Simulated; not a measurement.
Species: Cm LXI. Configuration: [Kr]. Method: scalar-relativistic Kohn-Sham, OLYP, spin-polarised, spherical densities, finite nucleus; Fermi nuclear charge, rms radius 5.8153 fm; computed with a radial shooting solver on a logarithmic mesh with Libxc functionals.

Radial electron density D(r) = 4 pi r^2 rho(r):

```
   r/bohr * D(r) (the largest magnitude, 188, reaches the edge; | marks zero)
 0.001703 |              *
 0.001921 |                *
 0.002165 |                  *
 0.002442 |                     *
 0.002731 |                       *
 0.003079 |                          *
 0.003472 |                             *
 0.003914 |                               *
 0.004413 |                                  *
 0.004936 |                                    *
 0.005566 |                                      *
 0.006275 |                                       *
 0.007075 |                                        *
 0.007978 |                                        *
 0.008923 |                                        *
  0.01006 |                                       *
  0.01134 |                                      *
  0.01279 |                                    *
  0.01442 |                                   *
  0.01613 |                                   *
  0.01819 |                                    *
   0.0205 |                                     *
  0.02312 |                                         *
  0.02607 |                                             *
  0.02939 |                                                 *
  0.03287 |                                                    *
  0.03706 |                                                      *
  0.04179 |                                                      *
  0.04712 |                                                   *
  0.05312 |                                               *
  0.05942 |                                           *
    0.067 |                                        *
  0.07554 |                                        *
  0.08517 |                                          *
  0.09603 |                                              *
   0.1074 |                                                 *
   0.1211 |                                                *
   0.1365 |                                          *
    0.154 |                                  *
   0.1736 |                         *
   0.1942 |                  *
   0.2189 |               *
   0.2468 |              *
   0.2783 |             *
   0.3138 |          *
   0.3538 |       *
   0.3957 |    *
   0.4461 | *
    0.503 |*
   0.5672 *
   0.6395 *
   0.7153 *
   0.8064 *
   0.9093 *
```

D(r) has 3 maxima, at r = 0.00785, 0.0389, 0.112 bohr, and minima at 0.0161, 0.0714 bohr, inside which lie 1.83, 10.69 electrons.

The run behind this took 0.24 s of wall time on one thread (processor not recorded).
